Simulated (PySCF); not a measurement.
Choosing a molecule for a target property.

Each SMILES stands for a single optimised conformer of the isolated species (atoms past krypton carry core potentials, spin–orbit coupling is left out); the electronic structure was computed with PySCF and density fitting.

The conformers computed, where there is a choice (atom-mapped SMILES and torsion angles):
- `[CH3:1][Se:2][CH2:3][CH2:4][S:5][SiH3:6]`: C1–Se2–C3–C4 49°, Se2–C3–C4–S5 49°, C3–C4–S5–Si6 56°
- `[NH3+:1][BH2-:2][C:3]([F:4])([F:5])[F:6]`: N1–B2–C3–F4 179°
- `[CH2:1]=[C:2]([OH:3])[CH:4]=[O:5]`: C1–C2–C4–O5 180°, H–O3–C2–C1 180°
- `[NH2:1][SiH2:2][B:3]([F:4])[F:5]`: N1–Si2–B3–F4 12°, H–N1–Si2–B3 -36°, H–N1–Si2–B3 178°

Problem. Wanted: HOMO energy between -9.6 eV and -8.9 eV (CAM-B3LYP/def2-SVPD) and smallest rotational constant above 1.7 GHz (PBE0-D3(BJ)/def2-SVP), at PBE0-D3(BJ)/def2-SVP geometries. Which candidate meets both?
A. `N[SiH2]B(F)F`
B. `[Cl][Hg][Cl]`
C. `[O]=[Cr](=[O])([Cl])[Cl]`
D. `C[Se]CCS[SiH3]`
E. `C=C(O)C=O`
F. `[NH3+][BH2-]C(F)(F)F`

Solution. A. Computed values:
| species | HOMO energy | smallest rotational constant |
| --- | --- | --- |
| [O]=[Cr](=[O])([Cl])[Cl] | -11.14 eV | 1.592 GHz |
| [Cl][Hg][Cl] | -10.38 eV | 1.387 GHz |
| [NH3+][BH2-]C(F)(F)F | -10.21 eV | 2.572 GHz |
| N[SiH2]B(F)F | -9.03 eV | 1.807 GHz |
| C=C(O)C=O | -8.83 eV | 3.182 GHz |
| C[Se]CCS[SiH3] | -7.35 eV | 0.732 GHz |

Problem. Wanted: lowest triplet excitation (Tamm–Dancoff) below 4.4 eV (TDA CAM-B3LYP/def2-SVPD) and dipole moment above 2 D (CAM-B3LYP/def2-SVPD), at PBE0-D3(BJ)/def2-SVP geometries. Which candidate meets both?
A. `C=C(O)C=O`
B. `C[Se]CCS[SiH3]`
C. `[O]=[Cr](=[O])([Cl])[Cl]`
D. `[Cl][Hg][Cl]`
E. `[NH3+][BH2-]C(F)(F)F`

Solution. A. Computed values:
```csv
species,lowest triplet excitation (Tamm–Dancoff),dipole moment
[O]=[Cr](=[O])([Cl])[Cl],2.65 eV,0.37 D
C=C(O)C=O,3.02 eV,2.15 D
C[Se]CCS[SiH3],4.24 eV,1.73 D
[Cl][Hg][Cl],4.63 eV,0.00 D
[NH3+][BH2-]C(F)(F)F,7.21 eV,6.20 D
```

Problem. Wanted: vertical ionisation energy below 9 eV (ΔSCF CAM-B3LYP/def2-SVPD) and HOMO–LUMO gap below 9 eV (CAM-B3LYP/def2-SVPD), at PBE0-D3(BJ)/def2-SVP geometries. Which candidate meets both?
A. `[Cl][Hg][Cl]`
B. `[NH3+][BH2-]C(F)(F)F`
C. `C[Se]CCS[SiH3]`
D. `N[SiH2]B(F)F`
E. `C=C(O)C=O`

Solution. C. Computed values:
```
             species  vertical ionisation energy  HOMO–LUMO gap
      C[Se]CCS[SiH3]                     8.15 eV        8.03 eV
           C=C(O)C=O                     9.83 eV        7.82 eV
        N[SiH2]B(F)F                    10.06 eV        9.21 eV
[NH3+][BH2-]C(F)(F)F                    11.39 eV       10.37 eV
        [Cl][Hg][Cl]                    11.49 eV        8.71 eV
```

Problem. Wanted: lowest singlet excitation below 4.5 eV (TDDFT CAM-B3LYP/def2-SVPD) and static isotropic polarisability above 55 au (CAM-B3LYP/def2-SVPD), at PBE0-D3(BJ)/def2-SVP geometries. Which candidate meets both?
A. `[O]=[Cr](=[O])([Cl])[Cl]`
B. `[NH3+][BH2-]C(F)(F)F`
C. `C[Se]CCS[SiH3]`
D. `N[SiH2]B(F)F`
E. `C=C(O)C=O`
F. `[Cl][Hg][Cl]`

Solution. A. Computed values:
```
                 species  lowest singlet excitation  static isotropic polarisability
[O]=[Cr](=[O])([Cl])[Cl]                    3.05 eV                          68.4 au
               C=C(O)C=O                    4.26 eV                          47.4 au
          C[Se]CCS[SiH3]                    4.67 eV                         112.7 au
            [Cl][Hg][Cl]                    5.07 eV                          60.1 au
            N[SiH2]B(F)F                    6.02 eV                          50.2 au
    [NH3+][BH2-]C(F)(F)F                    7.35 eV                          42.8 au
```

Wall times with 3 to 16 atoms in the input: PBE0-D3(BJ)/def2-SVP geometry optimisation (6 runs), 4.9 to 68 s each; TDDFT CAM-B3LYP/def2-SVPD (6 runs), 13 s to 3.3 min each. They ran on one thread of Arm Neoverse V1 or Intel Xeon at 2.5 GHz (where recorded). This isn't a like-for-like benchmark. Some hosts were shared with other jobs.
